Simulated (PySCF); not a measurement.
PySCF input for BH₂O₃, SMILES [O]B(O)O, multiplicity 2, PBE/def2-TZVPD. Coordinates come from a ωB97X-D3(BJ)/def2-SVP optimisation. The isomer is the one that the SMILES or the coordinates give; other isomers of the formula were not compared. Other conformers were not sampled.

```python
import numpy as np
from pyscf import gto, scf, dft, lo
from pyscf.data import radii
from pyscf.prop.polarizability import uks as pol

mol = gto.M(
    atom='''
    O     0.00000000   -0.00000008    1.43515231
    B     0.00000000    0.00000000    0.05532940
    O     0.00000000   -1.22675196   -0.54642212
    O     0.00000000    1.22675202   -0.54642198
    H     0.00000000   -1.21355647   -1.50755644
    H     0.00000000    1.21355664   -1.50755630
    ''',
    basis='def2-TZVPD',
    charge=0,
    spin=1,
    max_memory=1600,
    verbose=4,
)
mf = dft.UKS(mol, xc='pbe').density_fit(auxbasis='def2-universal-jkfit')
mf.grids.level = 3
mf.conv_tol = 1e-10
mf.max_cycle = 100
mf.kernel()
fine, coarse = mf.grids, dft.Grids(mol).set(level=1).build(with_non0tab=True)
for _ in range(3):  # follow internal instabilities
    mf.grids = coarse
    mo, _, stable, _ = mf.stability(return_status=True, nroots=4)
    mf.grids = fine
    if stable:
        break
    mf.kernel(mf.make_rdm1(mo, mf.mo_occ))
mf.analyze()

# [left out here: the lines that compute and print the populations, bond orders and multipoles]
```

Output:

```
PySCF version 2.14.0

[INPUT] verbose = 4
[INPUT] num. atoms = 6
[INPUT] num. electrons = 31
[INPUT] charge = 0
[INPUT] spin (= nelec alpha-beta = 2S) = 1
[INPUT] symmetry False subgroup None
[INPUT] Mole.unit = angstrom
[INPUT] Symbol           X                Y                Z      unit          X                Y                Z       unit  Magmom
[INPUT]  1 O      0.000000000000  -0.000000080000   1.435152310000 AA    0.000000000000  -0.000000151178   2.712044812937 Bohr   0.0
[INPUT]  2 B      0.000000000000   0.000000000000   0.055329400000 AA    0.000000000000   0.000000000000   0.104557412637 Bohr   0.0
[INPUT]  3 O      0.000000000000  -1.226751960000  -0.546422120000 AA    0.000000000000  -2.318225227173  -1.032588155204 Bohr   0.0
[INPUT]  4 O      0.000000000000   1.226752020000  -0.546421980000 AA    0.000000000000   2.318225340557  -1.032587890643 Bohr   0.0
[INPUT]  5 H      0.000000000000  -1.213556470000  -1.507556440000 AA    0.000000000000  -2.293289364994  -2.848868788924 Bohr   0.0
[INPUT]  6 H      0.000000000000   1.213556640000  -1.507556300000 AA    0.000000000000   2.293289686247  -2.848868524363 Bohr   0.0

nuclear repulsion = 106.779016870703
number of shells = 65
number of NR pGTOs = 239
number of NR cGTOs = 175
basis = def2-TZVPD
ecp = {}


******** <class 'pyscf.df.df_jk.DFUKS'> ********
method = DFUKS
initial guess = minao
damping factor = 0
level_shift factor = 0
DIIS = <class 'pyscf.scf.diis.CDIIS'>
diis_start_cycle = 1
diis_space = 8
diis_damp = 0
SCF conv_tol = 1e-10
SCF conv_tol_grad = None
SCF max_cycles = 100
direct_scf = False
number electrons alpha = 16  beta = 15
XC library pyscf.dft.libxc version 7.1.2
    S. Lehtola, C. Steigemann, M. J. T. Oliveira, and M. A. L. Marques,  SoftwareX 7, 1–5 (2018)
XC functionals = pbe
    J. P. Perdew, K. Burke, and M. Ernzerhof,  Phys. Rev. Lett. 77, 3865 (1996)
    J. P. Perdew, K. Burke, and M. Ernzerhof,  Phys. Rev. Lett. 78, 1396 (1997)
[...]
spin_pop of  3 O 6s       -0.00000
spin_pop of  3 O 2px      -0.00128
spin_pop of  3 O 2py       0.00216
spin_pop of  3 O 2pz       0.00999
spin_pop of  3 O 3px      -0.00010
spin_pop of  3 O 3py       0.00003
spin_pop of  3 O 3pz      -0.00002
spin_pop of  3 O 4px      -0.00000
spin_pop of  3 O 4py       0.00003
spin_pop of  3 O 4pz      -0.00005
spin_pop of  3 O 5px      -0.00001
spin_pop of  3 O 5py      -0.00003
spin_pop of  3 O 5pz      -0.00001
spin_pop of  3 O 3dxy      0.00001
spin_pop of  3 O 3dyz     -0.00000
spin_pop of  3 O 3dz^2     0.00020
spin_pop of  3 O 3dxz     -0.00003
spin_pop of  3 O 3dx2-y2    0.00001
spin_pop of  3 O 4dxy     -0.00000
spin_pop of  3 O 4dyz      0.00000
spin_pop of  3 O 4dz^2     0.00002
spin_pop of  3 O 4dxz     -0.00001
spin_pop of  3 O 4dx2-y2    0.00000
spin_pop of  3 O 5dxy     -0.00000
spin_pop of  3 O 5dyz      0.00000
spin_pop of  3 O 5dz^2    -0.00002
spin_pop of  3 O 5dxz     -0.00002
spin_pop of  3 O 5dx2-y2    0.00001
spin_pop of  3 O 4f-3      0.00000
spin_pop of  3 O 4f-2      0.00000
spin_pop of  3 O 4f-1      0.00000
spin_pop of  3 O 4f+0      0.00000
spin_pop of  3 O 4f+1      0.00000
spin_pop of  3 O 4f+2      0.00000
spin_pop of  3 O 4f+3      0.00000
spin_pop of  4 H 1s        0.00509
spin_pop of  4 H 2s        0.00008
spin_pop of  4 H 3s        0.00004
spin_pop of  4 H 2px      -0.00005
spin_pop of  4 H 2py      -0.00001
spin_pop of  4 H 2pz      -0.00001
spin_pop of  4 H 3px      -0.00004
spin_pop of  4 H 3py       0.00002
spin_pop of  4 H 3pz       0.00000
spin_pop of  5 H 1s        0.00509
spin_pop of  5 H 2s        0.00008
spin_pop of  5 H 3s        0.00004
spin_pop of  5 H 2px      -0.00005
spin_pop of  5 H 2py      -0.00001
spin_pop of  5 H 2pz      -0.00001
spin_pop of  5 H 3px      -0.00004
spin_pop of  5 H 3py       0.00002
spin_pop of  5 H 3pz       0.00000
 ** Mulliken Spin Density (per atom)  **
spin density of  0 O =      0.97905
spin density of  1 B =     -0.02619
spin density of  2 O =      0.01844
spin density of  3 O =      0.01844
spin density of  4 H =      0.00513
spin density of  5 H =      0.00513
 ** Mulliken pop alpha/beta on meta-lowdin orthogonal AOs **
 ** Mulliken pop       alpha | beta **
pop of  0 O 1s        0.99996 | 0.99997
pop of  0 O 2s        0.87724 | 0.86475
pop of  0 O 3s        0.00226 | 0.00275
pop of  0 O 4s        0.00042 | 0.00049
pop of  0 O 5s        0.00012 | 0.00013
pop of  0 O 6s        0.00006 | 0.00005
pop of  0 O 2px       0.90446 | 0.88865
pop of  0 O 2py       0.96312 | 0.02080
pop of  0 O 2pz       0.83485 | 0.82728
pop of  0 O 3px       0.00110 | 0.00126
pop of  0 O 3py       0.00259 | 0.00223
pop of  0 O 3pz       0.00016 | 0.00027
pop of  0 O 4px       0.00012 | 0.00014
pop of  0 O 4py       0.00014 | 0.00012
pop of  0 O 4pz       0.00031 | 0.00030
pop of  0 O 5px       0.00017 | 0.00020
pop of  0 O 5py       0.00012 | 0.00005
pop of  0 O 5pz       0.00019 | 0.00021
pop of  0 O 3dxy      0.00007 | 0.00006
pop of  0 O 3dyz      0.00101 | 0.00003
pop of  0 O 3dz^2     0.00362 | 0.00361
pop of  0 O 3dxz      0.00104 | 0.00095
pop of  0 O 3dx2-y2    0.00028 | 0.00009
pop of  0 O 4dxy      0.00007 | 0.00006
pop of  0 O 4dyz      0.00022 | 0.00017
pop of  0 O 4dz^2     0.00090 | 0.00079
pop of  0 O 4dxz      0.00005 | 0.00003
pop of  0 O 4dx2-y2    0.00003 | 0.00003
pop of  0 O 5dxy      0.00004 | 0.00004
pop of  0 O 5dyz      0.00025 | 0.00025
pop of  0 O 5dz^2     0.00006 | 0.00005
pop of  0 O 5dxz      0.00017 | 0.00023
pop of  0 O 5dx2-y2    0.00002 | 0.00002
pop of  0 O 4f-3      0.00003 | 0.00000
pop of  0 O 4f-2      0.00000 | 0.00000
pop of  0 O 4f-1      0.00001 | 0.00001
pop of  0 O 4f+0      0.00014 | 0.00028
pop of  0 O 4f+1      0.00004 | 0.00007
pop of  0 O 4f+2      0.00002 | 0.00001
pop of  0 O 4f+3      0.00003 | 0.00000
pop of  1 B 1s        0.99976 | 0.99976
pop of  1 B 2s        0.28706 | 0.29408
pop of  1 B 3s        0.00364 | 0.00390
pop of  1 B 4s        0.00037 | 0.00037
pop of  1 B 5s        0.00084 | 0.00083
pop of  1 B 6s        0.00003 | 0.00003
pop of  1 B 2px       0.27714 | 0.28929
pop of  1 B 2py       0.31434 | 0.31107
pop of  1 B 2pz       0.30386 | 0.31450
pop of  1 B 3px       0.00253 | 0.00242
pop of  1 B 3py       0.00690 | 0.00667
pop of  1 B 3pz       0.00637 | 0.00693
pop of  1 B 4px       0.00001 | 0.00001
pop of  1 B 4py       0.00168 | 0.00152
pop of  1 B 4pz       0.00134 | 0.00131
pop of  1 B 3dxy      0.00252 | 0.00253
pop of  1 B 3dyz      0.00153 | 0.00081
pop of  1 B 3dz^2     0.00106 | 0.00115
pop of  1 B 3dxz      0.00309 | 0.00364
pop of  1 B 3dx2-y2    0.00066 | 0.00067
pop of  1 B 4dxy      0.00003 | 0.00003
pop of  1 B 4dyz      0.00067 | 0.00033
pop of  1 B 4dz^2     0.00036 | 0.00039
pop of  1 B 4dxz      0.00006 | 0.00004
pop of  1 B 4dx2-y2    0.00017 | 0.00017
pop of  1 B 5dxy      0.00010 | 0.00010
pop of  1 B 5dyz      0.00151 | 0.00136
pop of  1 B 5dz^2     0.00012 | 0.00012
pop of  1 B 5dxz      0.00009 | 0.00013
pop of  1 B 5dx2-y2    0.00024 | 0.00024
pop of  1 B 4f-3      0.00027 | 0.00023
pop of  1 B 4f-2      0.00002 | 0.00002
pop of  1 B 4f-1      0.00020 | 0.00012
pop of  1 B 4f+0      0.00039 | 0.00042
pop of  1 B 4f+1      0.00025 | 0.00024
pop of  1 B 4f+2      0.00037 | 0.00035
pop of  1 B 4f+3      0.00018 | 0.00016
pop of  2 O 1s        0.99996 | 0.99996
pop of  2 O 2s        0.78740 | 0.77991
pop of  2 O 3s        0.00156 | 0.00147
pop of  2 O 4s        0.00045 | 0.00045
pop of  2 O 5s        0.00023 | 0.00024
pop of  2 O 6s        0.00019 | 0.00020
pop of  2 O 2px       0.89752 | 0.89880
pop of  2 O 2py       0.85304 | 0.85088
pop of  2 O 2pz       0.70931 | 0.69932
pop of  2 O 3px       0.00139 | 0.00149
pop of  2 O 3py       0.00128 | 0.00125
pop of  2 O 3pz       0.00264 | 0.00266
pop of  2 O 4px       0.00027 | 0.00027
pop of  2 O 4py       0.00027 | 0.00024
pop of  2 O 4pz       0.00044 | 0.00048
pop of  2 O 5px       0.00024 | 0.00024
pop of  2 O 5py       0.00049 | 0.00052
pop of  2 O 5pz       0.00018 | 0.00019
pop of  2 O 3dxy      0.00091 | 0.00090
pop of  2 O 3dyz      0.00130 | 0.00130
pop of  2 O 3dz^2     0.00163 | 0.00143
pop of  2 O 3dxz      0.00047 | 0.00050
pop of  2 O 3dx2-y2    0.00174 | 0.00173
pop of  2 O 4dxy      0.00006 | 0.00006
pop of  2 O 4dyz      0.00028 | 0.00028
pop of  2 O 4dz^2     0.00024 | 0.00022
pop of  2 O 4dxz      0.00036 | 0.00037
pop of  2 O 4dx2-y2    0.00039 | 0.00038
pop of  2 O 5dxy      0.00015 | 0.00016
pop of  2 O 5dyz      0.00007 | 0.00006
pop of  2 O 5dz^2     0.00040 | 0.00041
pop of  2 O 5dxz      0.00031 | 0.00033
pop of  2 O 5dx2-y2    0.00008 | 0.00007
pop of  2 O 4f-3      0.00007 | 0.00007
pop of  2 O 4f-2      0.00002 | 0.00002
pop of  2 O 4f-1      0.00004 | 0.00004
pop of  2 O 4f+0      0.00033 | 0.00033
pop of  2 O 4f+1      0.00004 | 0.00004
pop of  2 O 4f+2      0.00011 | 0.00010
pop of  2 O 4f+3      0.00004 | 0.00004
pop of  3 O 1s        0.99996 | 0.99996
pop of  3 O 2s        0.78740 | 0.77991
pop of  3 O 3s        0.00156 | 0.00147
pop of  3 O 4s        0.00045 | 0.00045
pop of  3 O 5s        0.00023 | 0.00024
pop of  3 O 6s        0.00019 | 0.00020
pop of  3 O 2px       0.89752 | 0.89880
pop of  3 O 2py       0.85304 | 0.85088
pop of  3 O 2pz       0.70931 | 0.69932
pop of  3 O 3px       0.00139 | 0.00149
pop of  3 O 3py       0.00128 | 0.00125
pop of  3 O 3pz       0.00264 | 0.00266
pop of  3 O 4px       0.00027 | 0.00027
pop of  3 O 4py       0.00027 | 0.00024
pop of  3 O 4pz       0.00044 | 0.00048
pop of  3 O 5px       0.00024 | 0.00024
pop of  3 O 5py       0.00049 | 0.00052
pop of  3 O 5pz       0.00018 | 0.00019
pop of  3 O 3dxy      0.00091 | 0.00090
pop of  3 O 3dyz      0.00130 | 0.00130
pop of  3 O 3dz^2     0.00163 | 0.00143
pop of  3 O 3dxz      0.00047 | 0.00050
pop of  3 O 3dx2-y2    0.00174 | 0.00173
pop of  3 O 4dxy      0.00006 | 0.00006
pop of  3 O 4dyz      0.00028 | 0.00028
pop of  3 O 4dz^2     0.00024 | 0.00022
pop of  3 O 4dxz      0.00036 | 0.00037
pop of  3 O 4dx2-y2    0.00039 | 0.00038
pop of  3 O 5dxy      0.00015 | 0.00016
pop of  3 O 5dyz      0.00007 | 0.00006
pop of  3 O 5dz^2     0.00040 | 0.00041
pop of  3 O 5dxz      0.00031 | 0.00033
pop of  3 O 5dx2-y2    0.00008 | 0.00007
pop of  3 O 4f-3      0.00007 | 0.00007
pop of  3 O 4f-2      0.00002 | 0.00002
pop of  3 O 4f-1      0.00004 | 0.00004
pop of  3 O 4f+0      0.00033 | 0.00033
pop of  3 O 4f+1      0.00004 | 0.00004
pop of  3 O 4f+2      0.00011 | 0.00010
pop of  3 O 4f+3      0.00004 | 0.00004
pop of  4 H 1s        0.31677 | 0.31169
pop of  4 H 2s        0.00294 | 0.00286
pop of  4 H 3s        0.00290 | 0.00286
pop of  4 H 2px       0.00132 | 0.00137
pop of  4 H 2py       0.00105 | 0.00106
pop of  4 H 2pz       0.00064 | 0.00065
pop of  4 H 3px       0.00022 | 0.00025
pop of  4 H 3py       0.00040 | 0.00038
pop of  4 H 3pz       0.00026 | 0.00026
pop of  5 H 1s        0.31677 | 0.31169
pop of  5 H 2s        0.00294 | 0.00286
pop of  5 H 3s        0.00290 | 0.00286
pop of  5 H 2px       0.00132 | 0.00137
pop of  5 H 2py       0.00105 | 0.00106
pop of  5 H 2pz       0.00064 | 0.00065
pop of  5 H 3px       0.00022 | 0.00025
pop of  5 H 3py       0.00040 | 0.00038
pop of  5 H 3pz       0.00026 | 0.00026
In total            16.00000 | 15.00000
 [note: PySCF takes these on meta-Lowdin orbitals]
 ** Mulliken atomic charges   ( Nelec_alpha | Nelec_beta ) **
charge of  0O =     -0.21193  (     4.59549      3.61644 )
charge of  1B =      0.53432  (     2.21974      2.24594 )
charge of  2O =     -0.51332  (     4.26588      4.24744 )
charge of  3O =     -0.51332  (     4.26588      4.24744 )
charge of  4H =      0.35212  (     0.32651      0.32137 )
charge of  5H =      0.35212  (     0.32651      0.32137 )
Dipole moment(X, Y, Z, Debye):  0.00000, -0.00000, -3.72752
Mulliken charges [-0.2127  0.5075 -0.402  -0.402   0.2546  0.2546] spin [ 0.9795 -0.0162  0.0106  0.0106  0.0077  0.0077]
lowdin charges [ 0.2891 -0.8937  0.2006  0.2006  0.1018  0.1018] spin [0.8611 0.0871 0.0211 0.0211 0.0048 0.0048]
meta_lowdin charges [-0.2119  0.5343 -0.5133 -0.5133  0.3521  0.3521] spin [ 0.9791 -0.0262  0.0184  0.0184  0.0051  0.0051]
bond order O1-B2: Mayer 1.173, Wiberg (Lowdin) 1.998
bond order O1-O3: Mayer 0.011, Wiberg (Lowdin) 0.383
bond order B2-O3: Mayer 1.144, Wiberg (Lowdin) 1.888
bond order O1-O4: Mayer 0.011, Wiberg (Lowdin) 0.383
bond order B2-O4: Mayer 1.144, Wiberg (Lowdin) 1.888
bond order O3-O4: Mayer 0.072, Wiberg (Lowdin) 0.316
bond order B2-H5: Mayer 0.035, Wiberg (Lowdin) 0.204
bond order O3-H5: Mayer 0.916, Wiberg (Lowdin) 1.103
bond order B2-H6: Mayer 0.035, Wiberg (Lowdin) 0.204
bond order O4-H6: Mayer 0.916, Wiberg (Lowdin) 1.103
dipole / D [ 0.     -0.     -3.7275] traceless quadrupole (Buckingham) / D A [[-1.3185  0.      0.    ]
 [ 0.     -4.4606 -0.    ]
 [ 0.     -0.      5.7791]]
ESP charges [-0.2037  0.5732 -0.5605 -0.5605  0.3757  0.3757]
Isotropic polarizability 28.2824924529
Polarizability anisotropy 9.20446770184
```

The calculation finished and met its thresholds.
